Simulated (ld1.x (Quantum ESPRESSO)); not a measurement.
Scattering properties, ultrasoft potential for fermium

Fm, ultrasoft, made with ld1.x (Quantum ESPRESSO) 7.5 (PBE, fully relativistic). Core [Rn], reference 5f12 6d0 7s0 7p0 (charge +2). Waves: 7s (bound, empty): rcut 2.60, rcutus 3.30 bohr; 7s channel at 0.05 Ry: rcut 2.60, rcutus 3.30 bohr; 7p (bound, empty): rcut 3.50, rcutus 4.10 bohr; 7p channel at 3.4 Ry: rcut 3.50, rcutus 4.10 bohr; 6d (bound, empty): rcut 1.90, rcutus 2.15 bohr; 6d channel at 3.25 Ry: rcut 1.90, rcutus 2.15 bohr; 5f (bound): rcut 0.80, rcutus 1.00 bohr; 5f channel at 0.75 Ry: rcut 0.80, rcutus 1.00 bohr. Local part: all-electron potential smoothed inside 2.45 bohr (lloc = -1). Core correction: Bessel-smoothed model core inside 0.80 bohr. Augmentation charge: PSQ, inside the norm-conserving radii.

Open shells are filled in proportion to 2j + 1 (rel_dist='average').

The phase is arctan(r·u′/u) with u = r·R(r), unwrapped; energies in Ry, scanned from -3 to 5 Ry. A pole is an energy at which the radial function vanishes at the test radius. The pseudo phase is shifted by a multiple of π to meet the all-electron one at the reference energy, and phase errors are pseudo minus all-electron; the curves can meet again beyond the range given. Levels narrower than the energy grid can be missing from the lists of poles. Where the grid stepped over a known ghost or core level, its pole and its step of π were put in at the level’s energy. n/a: not evaluated, since a narrow level or a reset projector energy made the automatic matching unsafe.

| channel | radius (bohr) | reference energy (Ry) | poles, all-electron | poles, pseudo | unbroken range about the reference energy with phases within 0.05 rad | phase error 1 Ry above the reference energy (rad) |
| --- | --- | --- | --- | --- | --- | --- |
| s | 4.43 | -1.16 | -0.88, 1.98 | -2.13, -0.88, 1.96 | -2.1 to 3.2 | -0.000 |
| p1/2 | 4.43 | -0.84 | -0.34, 2.67 | -0.36, 2.51, 2.72 | below 0.3 | -0.030 |
| p3/2 | 4.43 | -0.71 | 0.06, 3.34 | 0.03, 3.34 | n/a | n/a |
| d3/2 | 4.43 | -0.99 | -0.89, 1.25, 4.80 | -0.89, 1.25, 4.78 | the whole range | -0.009 |
| d5/2 | 4.43 | -0.94 | -0.81, 1.36, 4.96 | -0.81, 1.36, 4.95 | the whole range | -0.004 |
| f5/2 | 4.43 | -1.51 | 0.70, 3.37 | 0.70, 3.38 | below 4.9 | +0.000 |
| f7/2 | 4.43 | -1.37 | 0.73, 3.42 | 0.73, 3.43 | below 5.0 | +0.000 |

Note: ghost states, extra bound levels that the all-electron valence spectrum of the same l lacks: p3/2 at -82.5 eV, s at -28.9 eV. A true bound ghost makes a file unfit for plane-wave use.

Phases in the p1/2 channel:

```json
{"E (Ry)": "-3.00", "all-electron": "1.410", "pseudo": "1.409"}
{"E (Ry)": "-2.76", "all-electron": "1.399", "pseudo": "1.397"}
{"E (Ry)": "-2.52", "all-electron": "1.385", "pseudo": "1.383"}
{"E (Ry)": "-2.28", "all-electron": "1.367", "pseudo": "1.365"}
{"E (Ry)": "-2.04", "all-electron": "1.343", "pseudo": "1.340"}
{"E (Ry)": "-1.80", "all-electron": "1.306", "pseudo": "1.303"}
{"E (Ry)": "-1.56", "all-electron": "1.246", "pseudo": "1.241"}
{"E (Ry)": "-1.32", "all-electron": "1.117", "pseudo": "1.110"}
{"E (Ry)": "-1.08", "all-electron": "0.660", "pseudo": "0.649"}
{"E (Ry)": "-0.84", "all-electron": "-0.928", "pseudo": "-0.928"}
{"E (Ry)": "-0.60", "all-electron": "-1.419", "pseudo": "-1.423"}
{"E (Ry)": "-0.36", "all-electron": "-1.564", "pseudo": "-1.572"}
{"E (Ry)": "-0.12", "all-electron": "-1.645", "pseudo": "-1.660"}
{"E (Ry)": "0.12", "all-electron": "-1.715", "pseudo": "-1.742"}
{"E (Ry)": "0.36", "all-electron": "-1.800", "pseudo": "-1.856"}
{"E (Ry)": "0.60", "all-electron": "-1.949", "pseudo": "-2.103"}
{"E (Ry)": "0.84", "all-electron": "-2.363", "pseudo": "-3.010"}
{"E (Ry)": "1.08", "all-electron": "-3.660", "pseudo": "-4.132"}
{"E (Ry)": "1.32", "all-electron": "-4.308", "pseudo": "-4.432"}
{"E (Ry)": "1.56", "all-electron": "-4.496", "pseudo": "-4.547"}
{"E (Ry)": "1.80", "all-electron": "-4.582", "pseudo": "-4.610"}
{"E (Ry)": "2.04", "all-electron": "-4.633", "pseudo": "-4.651"}
{"E (Ry)": "2.28", "all-electron": "-4.669", "pseudo": "-4.683"}
{"E (Ry)": "2.52", "all-electron": "-4.697", "pseudo": "-4.715"}
{"E (Ry)": "2.76", "all-electron": "-4.721", "pseudo": "-7.860"}
{"E (Ry)": "3.00", "all-electron": "-4.744", "pseudo": "-7.886"}
{"E (Ry)": "3.24", "all-electron": "-4.767", "pseudo": "-7.909"}
{"E (Ry)": "3.48", "all-electron": "-4.793", "pseudo": "-7.935"}
{"E (Ry)": "3.72", "all-electron": "-4.826", "pseudo": "-7.968"}
{"E (Ry)": "3.96", "all-electron": "-4.872", "pseudo": "-8.018"}
{"E (Ry)": "4.20", "all-electron": "-4.951", "pseudo": "-8.110"}
{"E (Ry)": "4.44", "all-electron": "-5.130", "pseudo": "-8.368"}
{"E (Ry)": "4.68", "all-electron": "-5.835", "pseudo": "-9.683"}
{"E (Ry)": "4.92", "all-electron": "-7.204", "pseudo": "-10.606"}
```

The calculation behind this took 2.8 s of wall time on one thread (processor not recorded).
